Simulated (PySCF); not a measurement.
Al2(mu-OH)2(H)4 (Al2H6O2), SMILES [AlH2][OH].[OH][AlH2] (of the two monomers; the molecule is their bridged dimer), neutral, multiplicity 1. Atoms are numbered in the order given.

```xyz
10

Al     0.0000     0.0000     1.4392
Al     0.0000     0.0000    -1.4392
O      0.0000    -1.1900     0.0000
H      0.0000    -2.1491     0.0000
H      1.3870     0.0000     2.2158
H     -1.3870     0.0000     2.2158
O      0.0000     1.1900     0.0000
H      0.0000     2.1491     0.0000
H      1.3870     0.0000    -2.2158
H     -1.3870     0.0000    -2.2158
```

The structure is a stationary point at PBE0-D3(BJ)/def2-SVP. The geometry has at least one imaginary mode, so it is a saddle point at that level. The isomer is the one that the SMILES or the coordinates give; other isomers of the formula were not compared.

All values below come from PySCF with PBE/def2-TZVP.

Symmetry labels are those of the subgroup D2h that the program uses (full group D2h).

Problem. List the valence orbital energies around the gap with their symmetry. (The exact figures need the calculation; the answer reports its results.)

Solution. 
| orbital | symmetry | energy (eV) |
|---|---|---|
| HOMO−7 | B1u | -11.63 |
| HOMO−6 | B3g | -10.28 |
| HOMO−5 | B3u | -9.60 |
| HOMO−4 | Ag | -8.68 |
| HOMO−3 | B1g | -8.49 |
| HOMO−2 | B1u | -7.81 |
| HOMO−1 | B2g | -6.74 |
| HOMO | B3u | -6.39 |
| LUMO | B2u | -1.38 |
| LUMO+1 | Ag | -0.66 |
| LUMO+2 | B3g | -0.12 |
| LUMO+3 | Ag | 0.50 |
